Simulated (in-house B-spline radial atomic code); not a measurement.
BLYP excitations of Lr+

Method: BLYP. Computed with a B-spline radial code for spherical atoms: linear response of the closed shell [Rn] 5f14 7s2 with the functional's adiabatic kernel; scalar-relativistic (spin-free one-electron X2C), finite nucleus, no spin-orbit coupling, no double excitations, S, P, D and F terms only; shells from n = 5 respond. Only terms of natural parity with L up to 3 were computed.

Spin-orbit coupling is strong here, so these LS terms don't match observed levels.

Command:
```bash
python run_td.py task.json out
```
Settings (radii: box in bohr, nucleus in fm):
```
Z                        103
electrons                102
configuration            [Rn] 5f14 7s2
hamiltonian              x2c
method                   b88,lyp
box_radius               41.61
rms_radius               5.94651
intervals                73
```

Time taken, with all properties: 2.2 s on 1 thread of Intel(R) Xeon(R) Platinum 8259CL CPU @ 2.50GHz (Skylake/Cascade Lake) (shared host).

The lowest states, in the order of their Tamm-Dancoff energies; the method's threshold (minus the highest occupied level) is 11.365 eV. Labels give the largest channel, * marks a mixed state, and oscillator strengths are full-response dipole values. Semilocal kernels can invert the small singlet-triplet splittings of Rydberg terms. Energies in eV:

| state | full response | Tamm-Dancoff | oscillator strength |
| --- | --- | --- | --- |
| 7s → 6d 3D | 2.766 | 2.842 | - |
| 7s → 6d 1D | ? | ? | - |
| 7s → 7p 3P | 4.913 | 4.942 | - |
| 7s → 7p 1P | 6.126 | 6.257 | 2 |
| 7s → 8s 3S | 8.057 | 8.059 | - |
| 7s → 8s 1S | 8.276 | 8.291 | - |
| 7s → 7d 1D | 9.163 | 9.165 | - |
| 7s → 7d 3D | ? | ? | - |
| 7s → 8p 3P | 9.310 | 9.313 | - |
| 7s → 8p 1P | 9.406 | 9.420 | 0.0685 |

(1) Where does 7s → 6d 1D lie?

(2) Where does 7s → 7d 3D lie?

(3) How large is the singlet-triplet splitting of 7s → 6d (D terms) in Tamm-Dancoff?

(4) What polarisabilities and dispersion coefficient does the method give?

## Answers

(1) At 3.873 eV in full response, 3.928 eV in Tamm-Dancoff.

(2) At 9.228 eV in full response, 9.230 eV in Tamm-Dancoff.

(3) 1.09 eV, from the unrounded values.

(4) Dipole 47.48 bohr³, quadrupole 687.9 bohr⁵, C6 485.2 hartree·bohr⁶ for two such species.
